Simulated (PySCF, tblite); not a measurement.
Isomers of C3H4N2OS, one GFN2-xTB conformer each. Single-point energies are computed at PBE0/pcSseg-1 (PySCF, gas phase, no added dispersion term), electronic only.

Problem. Rank them by PBE0/pcSseg-1 energy, lowest first (kcal/mol).
A. `[CH3:1][O:2][c:3]1[n:4][n:5][cH:6][s:7]1` with C1–O2–C3–N4 0°
B. `[CH3:1][S:2][c:3]1[n:4][n:5][cH:6][o:7]1` with C1–S2–C3–N4 0°

Solution. B (0.0), A (3.7).

GFN2-xTB itself gives, in the same order: 1.8, 0.0. GFN2-xTB puts COc1nncs1 lowest instead.

Problem. Which frontier levels, dipoles and rotational constants go with these structures?

Solution. 
```csv
SMILES,"HOMO (eV, PBE0/pcSseg-1)",LUMO (eV),dipole (D),"A, B, C (MHz)"
CSc1nnco1,-6.98,-0.44,1.90,"6194, 1669, 1326"
COc1nncs1,-7.46,-0.80,2.00,"5007, 1918, 1399"
```

Problem. What happens when harmonic zero-point energies from GFN2-xTB frequencies are added?

Solution. 
| SMILES | ZPE (kcal/mol) | electronic (kcal/mol) | with ZPE (kcal/mol) |
| --- | --- | --- | --- |
| CSc1nnco1 | 45.9 | 0.0 | 0.0 |
| COc1nncs1 | 46.1 | 3.7 | 3.9 |

The zero-point energies span 0.2 kcal/mol. The order is unchanged.

Problem. As an exercise, what shares would exp(−E/RT) give at 500 K from these electronic energies alone (no entropy, no degeneracies)?

Solution. RT = 0.994 kcal/mol: CSc1nnco1 97.7 %, COc1nncs1 2.3 %.

Run times: of two of the runs behind this (PBE0/pcSseg-1 NMR shielding; inputs of 11 atoms), the shorter took 24 s of wall time and the longer 42 s, on one thread (processor not recorded).
